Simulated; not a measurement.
Starting geometry of a relaxation: H8OSi3 (intended: SMILES O[SiH2][SiH2][SiH3]), positions of O1 and Si3 exchanged.

```xyz
12

O      0.0090    -0.6448    -0.6136
Si     1.2974     0.5657     0.7500
Si     2.9496     0.2548     0.4059
Si    -2.1342    -0.2243    -0.1534
H      3.0842     0.6049    -0.5107
H      1.0108     1.9942     0.5511
H      1.0083     0.1974     2.1437
H      0.2937    -0.2796    -2.0090
H      0.2852    -2.0744    -0.4094
H     -2.4103    -0.5848     1.2451
H     -2.9919    -1.0167    -1.0469
H     -2.4017     1.2076    -0.3528
```
Charge 0, spin multiplicity 1.

Method: PBE0/def2-TZVP, restricted.

After 115 energy evaluations the energy has fallen by 1591.4 kJ/mol and it ends as a complex of H4OSi + H4Si2 (closest contact O1···H9 3.0 Å). Against the start: Newly counted as bonds: O1–Si4 (2.23 → 1.65 Å), O1–H8 (1.47 → 0.96 Å), Si2–H9 (3.06 → 1.64 Å), Si3–H9 (3.63 → 1.77 Å). The end point (C1): very flat minimum (lowest mode 10 cm⁻¹; its symmetry is not resolved).

Final geometry:
```xyz
12

O     -0.9305     0.0974    -0.8325
Si     1.7085     0.7378     1.1169
Si     3.4472    -0.6341     0.8236
Si    -2.4217    -0.5133    -0.4674
H      3.8060     0.3404    -0.2953
H      1.3448     1.9399     0.3168
H      0.5537     0.3946     1.9908
H     -0.7392     0.2875    -1.7518
H      1.8235    -0.5609     0.1156
H     -2.4256    -0.7094     0.9995
H     -2.6622    -1.8093    -1.1573
H     -3.5044     0.4294    -0.8589
```

Another start of this set ends 227.5 kJ/mol lower at this level (the intended structure, SMILES O[SiH2][SiH2][SiH3]; C1). Distances between the pieces and their soft modes are only loosely converged. Bonds are judged by distance (1.2 times the sum of covalent radii, 1.32 for bridging hydrogen, 1.5 where pieces are held stiffly; atoms across a flat four-ring of two O, N, S or halogen bridges, and doubly bridged s-block atoms, are not joined).
